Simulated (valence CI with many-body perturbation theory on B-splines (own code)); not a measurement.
Energy levels of Db⁵⁵⁺

Calculated by configuration interaction combined with many-body perturbation theory (CI+MBPT): four valence electrons over a frozen Dirac-Fock core [Kr] 4d10, a basis of 7 s, 7 p, 7 d, 7 f, 4 g, 2 h functions for each j, with the one-electron correlation potential Σ1, the two-electron term Σ2, the three-electron term Σ3, Breit, model QED; selected CI, second order for the rest, scaled by the run's own slope (own B-spline code, finite nucleus).

The last digits are not significant, and no measured levels were compared; by estimate large intervals hold to a few tenths of a per cent, small ones and those within an open d or f shell to about a per cent. The list stops below the first excitations out of the core. The start configuration was taken from a lighter ion of the sequence.

Levels 91 to 107 of 107, with energies above the lowest level, (4f5/2^4) J=4. "Leading %" is the weight of the configuration and term that name the level; weights of strongly mixed levels are sums over their largest components and can fall short. In the jj column 3d3/2^4 stands for four electrons in 3d with j = 3/2.

```tsv
No.	Configuration	Term	J	E (cm⁻¹)	Leading %	g	Second component	Leading jj
91	4f4	1F	3	916550	52	1.046	23 % 4f4 3D	4f5/2 4f7/2^3 (96 %)
92	4f4	3G	5	917690	44	1.071	27 % 4f4 3H	4f5/2 4f7/2^3 (94 %)
93	4f4	3K	8	982380	48	1.103	22 % 4f4 5I	4f7/2^4 (97 %)
94	4f4	1G	4	982500	60	1.057	24 % 4f4 3F	4f5/2 4f7/2^3 (77 %)
95	4f4	3F	3	993150	67	1.079	17 % 4f4 3D	4f5/2 4f7/2^3 (99 %)
96	4f4	1I	6	997590	62	1.024	22 % 4f4 3H	4f5/2 4f7/2^3 (96 %)
97	4f4	1H	5	1007300	42	1.033	39 % 4f4 3H	4f5/2 4f7/2^3 (79 %)
98	4f4	3P	1	1026500	84	1.351	14 % 4f4 3D	4f5/2 4f7/2^3 (98 %)
99	4f4	1D	2	1031400	44	1.104	22 % 4f4 3P	4f7/2^4 (66 %)
100	4f4	1S	0	1053200	77		19 % 4f4 3P	4f5/2 4f7/2^3 (44 %)
101	4f4	3H	5	1055100	34	1.077	28 % 4f4 3G	4f7/2^4 (75 %)
102	4f4	1D	2	1064100	46	1.118	25 % 4f4 3P	4f7/2^4 (50 %)
103	4f4	3H	6	1116100	51	1.109	18 % 4f4 1I	4f7/2^4 (93 %)
104	4f4	3F	4	1124300	42	1.130	24 % 4f4 1G	4f7/2^4 (94 %)
105	4f4	1G	4	1140000	32	1.052	26 % 4f4 3G	4f7/2^4 (83 %)
106	4f4	1D	2	1210100	42	1.061	23 % 4f4 3D	4f7/2^4 (80 %)
107	4f4	1S	0	1336700	51		47 % 4f4 3P	4f7/2^4 (83 %)
```

Where two levels of one J and parity lie close, their mixing, g and order are uncertain.

The calculation behind this took 2.3 min on one thread of Intel Xeon at 2.3 GHz. The host was shared, so the time is rough.
